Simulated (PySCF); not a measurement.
Input for PySCF:
```python
from pyscf import gto, scf, dft

mol = gto.Mole()
mol.atom = '''
    Si   -0.00498940   -0.22294650   -0.21586766
    Cl    2.17084122   -0.04892192    0.18430714
    Cl   -2.17086610    0.18561930    0.04242559
    H     0.01953520    0.85956253    0.82312830
    H     0.05073932   -0.06216708   -1.65543747
'''
mol.basis = '3-21g'
mol.spin = 6
mol.verbose = 4
mol.build()

mf = dft.UKS(mol)
mf.xc = 'm062x'
mf.kernel()
```

Task: What HOMO energy does M062X/3-21G run with PySCF give?

Result: -1.92 eV

Task: Give the dipole moment at the level M062X/3-21G.

Result: 1.59 D

Task: Give the Mulliken (on the basis functions themselves) charges in atom order at the level M062X/3-21G.

Result: Si1 -0.43, Cl2 0.24, Cl3 0.24, H4 -0.08, H5 0.02

Task: Estimate the nuclear repulsion energy that M062X/3-21G returns for this input.

Result: 172.7489 Eh

These values belong to a septet (six unpaired electrons), a highly excited state of SiH2Cl2, whose ground state is a closed-shell singlet. The geometry is a distorted one taken from the triplet, with Cl–Si–Cl far wider than in the near-tetrahedral ground state, and wasn't relaxed for the septet. The HOMO is the highest occupied spin-up level. The SCF solution isn't shown to be the lowest septet either.

Task: Roughly what does it cost on one core?

Result: around 13 core-seconds (rough).
